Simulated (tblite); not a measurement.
Method: GFN2-xTB as coded in tblite; computed harmonic values from a numerical Hessian at the method's own geometry, unscaled. The method is semi-empirical: single wavenumbers can be off by several per cent or more. Modes of hydrogen on phosphorus and silicon can be 10 to 20 % off. One conformer each. Thermal functions are those of the rigid rotor and harmonic oscillator, without mixing of conformers.

Task: Order these by their heat capacity Cp at 298.15 K, highest first (J/(mol K)).
A. `CCC1=C[PH2+]1`
B. `C#C/C=C(\F)[SiH2]C#C`
C. `C=C1C=CO[SiH2]C1`
D. `C#CC1=C[SiH2]C=C1F`
E. `C1=CC[PH2+]C1`

Result: B (157.8), D (142.4), C (129.6), A (112.2), E (97.8).

```csv
SMILES,atoms,mass (u),symmetry number,modes under 300 cm⁻¹,ZPE (kJ/mol),S translation (J/(mol K)),S rotation,S vibration,S,Cp
C#C/C=C(\F)[SiH2]C#C,13,124.01,1,7,202.0,169.0,123.1,126.0,418.0,157.8
C#CC1=C[SiH2]C=C1F,13,124.01,1,4,210.9,169.0,120.3,82.0,371.3,142.4
C=C1C=CO[SiH2]C1,15,112.03,1,3,294.6,167.7,116.1,67.6,351.5,129.6
CCC1=C[PH2+]1,13,87.04,1,4,265.2,164.6,110.4,70.9,345.9,112.2
C1=CC[PH2+]C1,13,87.04,2,1,272.3,164.6,102.2,45.3,312.0,97.8
```

Entropies and Cp are for 298.15 K and 1 bar.

Run times: 5 timed runs behind this (GFN2-xTB harmonic vibrations; inputs of 13 to 15 atoms) took 0.22 to 0.76 s of wall time each (median 0.3 s), on one thread of various Arm Neoverse and Intel Xeon processors. The hosts were shared, so the times are rough.
